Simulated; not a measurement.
Start from `FC([SiH3])Br` and change one atom or group to get `O[SiH2]C(F)Br`.

PBE0-D4/def2-TZVP geometries, multiplicity 1. Each molecule was computed in one conformer, which needn't be the lowest.

Scalar relativity is left out up to krypton.

```csv
property,`FC([SiH3])Br`
size of the dipole moment (PBE/def2-TZVPP) / D,1.57
HOMO energy (PBE/def2-TZVPP) / eV,-6.74
LUMO energy (PBE/def2-TZVPP) / eV,-1.58
size of the dipole moment (B3LYP/def2-TZVPP) / D,1.73
LUMO energy (PBE0/def2-TZVPP) / eV,-0.61
size of the dipole moment (ωB97M-V/def2-TZVPP) / D,1.74
```

(1) What does the change do to each property? (Estimate.)

Results:

(1) The program gave:
```
                                          property  `O[SiH2]C(F)Br`  shift
    size of the dipole moment (PBE/def2-TZVPP) / D             1.40  -0.17
                 HOMO energy (PBE/def2-TZVPP) / eV            -6.62   0.12
                 LUMO energy (PBE/def2-TZVPP) / eV            -1.50   0.08
  size of the dipole moment (B3LYP/def2-TZVPP) / D             1.49  -0.24
                LUMO energy (PBE0/def2-TZVPP) / eV            -0.54   0.07
size of the dipole moment (ωB97M-V/def2-TZVPP) / D             1.49  -0.25
```

Dipoles are sizes alone; their direction can turn.

B3LYP here is the variant with VWN-RPA as its local correlation; programs differ in this.

Spin–orbit coupling is left out; it splits and shifts lone-pair levels of the heavy atoms by tenths of an eV.

Positive LUMOs are unbound, so they and the gaps depend on the basis.

Wall times of runs on species here (8 to 9 atoms): PBE0-D4/def2-TZVPP single point (2 runs), 2.6 to 3.6 s each; wB97M-V/def2-TZVPP single point (2 runs), 9 to 13 s each; PBE0-D4/def2-TZVP relaxation (2 runs), 22 to 37 s each. They ran on 4 threads of Arm Neoverse V1. The hosts were shared, and the program was a development build.
